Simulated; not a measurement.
Ag24+, configuration [Ne] 3s2 3p4 3d5 4p2 (not the ground configuration).

All-electron calculation, non-relativistic Kohn-Sham, PBE, spin-unpolarised, spherical densities, point nucleus; relativity is left out, which matters for an element this heavy. Program: a radial shooting solver on a logarithmic mesh with Libxc functionals.

Energy parts (eV):
total: -130962.951
kinetic: 130933.985
electron-nucleus: -288569.607
Hartree: 29676.576
exchange-correlation: -3003.905

Orbitals (lengths in bohr, moments of r in powers of bohr; <r^-3> diverges for s and p1/2; r(max) is where P^2 peaks):
[
 {"orbital": "1s", "occ.": "2", "eigenvalue (eV)": "-25557.15", "<r^2>": "0.001403", "r(max)": "0.02144", "<1/r>": "46.48", "<r^-3>": "-"},
 {"orbital": "2s", "occ.": "2", "eigenvalue (eV)": "-4533.842", "<r^2>": "0.02288", "r(max)": "0.1188", "<1/r>": "10.64", "<r^-3>": "-"},
 {"orbital": "2p", "occ.": "6", "eigenvalue (eV)": "-4296.482", "<r^2>": "0.01726", "r(max)": "0.09310", "<1/r>": "10.63", "<r^-3>": "3357"},
 {"orbital": "3s", "occ.": "2", "eigenvalue (eV)": "-1498.733", "<r^2>": "0.1439", "r(max)": "0.3305", "<1/r>": "4.075", "<r^-3>": "-"},
 {"orbital": "3p", "occ.": "4", "eigenvalue (eV)": "-1406.839", "<r^2>": "0.1358", "r(max)": "0.3150", "<1/r>": "4.014", "<r^-3>": "705.9"},
 {"orbital": "3d", "occ.": "5", "eigenvalue (eV)": "-1248.583", "<r^2>": "0.1092", "r(max)": "0.2540", "<1/r>": "3.893", "<r^-3>": "115.2"},
 {"orbital": "4p", "occ.": "2", "eigenvalue (eV)": "-679.9048", "<r^2>": "0.5670", "r(max)": "0.6988", "<1/r>": "1.980", "<r^-3>": "227.9"}
]

The highest occupied level is 4p at -679.90 eV. The density falls to 0.001 e/bohr^3 at r = 1.51 bohr. Virial ratio -V/T = 2.00022. The electron density at the nucleus is 7.291e+04 e/bohr^3.

Time and hardware: the calculation behind this took 0.06 s (wall time) on one thread (processor not recorded).
